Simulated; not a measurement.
Mo, configuration [Kr] 4d4 5s2 (not the ground configuration). Method: Dirac Kohn-Sham, exchange-only PBE, spin-unpolarised, spherical densities, point nucleus; open shells are shared between the two j in proportion to 2j + 1; computed with a radial shooting solver on a logarithmic mesh with Libxc functionals.

Unscreened Slater integrals over Kohn-Sham orbitals (hartree). Large and small components are both included. Empty in this configuration: 5p1/2.

\begin{tabular}{lr}
integral & value \\ \hline
F0(5s1/2,5s1/2) & 0.25813 \\
F0(5s1/2,4d5/2) & 0.31246 \\
G2(5s1/2,4d5/2) & 0.069396 \\
F0(5s1/2,4d3/2) & 0.31326 \\
G2(5s1/2,4d3/2) & 0.067750 \\
F0(5s1/2,4p3/2) & 0.33069 \\
G1(5s1/2,4p3/2) & 0.020064 \\
F0(5s1/2,5p1/2) & 0.20262 \\
G1(5s1/2,5p1/2) & 0.11590 \\
F0(4d5/2,4d5/2) & 0.48463 \\
F2(4d5/2,4d5/2) & 0.23426 \\
F4(4d5/2,4d5/2) & 0.15040 \\
F0(4d5/2,4d3/2) & 0.48780 \\
F2(4d5/2,4d3/2) & 0.23594 \\
G2(4d5/2,4d3/2) & 0.23588 \\
G4(4d5/2,4d3/2) & 0.15149 \\
F0(4d5/2,4p3/2) & 0.57400 \\
F2(4d5/2,4p3/2) & 0.26805 \\
G1(4d5/2,4p3/2) & 0.32799 \\
G3(4d5/2,4p3/2) & 0.19827 \\
F0(4d5/2,5p1/2) & 0.22409 \\
G3(4d5/2,5p1/2) & 0.023423 \\
F0(4d3/2,4d3/2) & 0.49103 \\
F2(4d3/2,4d3/2) & 0.23769 \\
F0(4d3/2,4p3/2) & 0.57900 \\
F2(4d3/2,4p3/2) & 0.27186 \\
G1(4d3/2,4p3/2) & 0.33394 \\
G3(4d3/2,4p3/2) & 0.20194 \\
F0(4d3/2,5p1/2) & 0.22439 \\
G1(4d3/2,5p1/2) & 0.031668 \\
F0(4p3/2,4p3/2) & 0.72653 \\
F2(4p3/2,4p3/2) & 0.38102 \\
F0(4p3/2,5p1/2) & 0.23080 \\
G2(4p3/2,5p1/2) & 0.0074614 \\
F0(5p1/2,5p1/2) & 0.17233 \\
\end{tabular}

The run behind this took 0.13 s of wall time on one thread (processor not recorded).
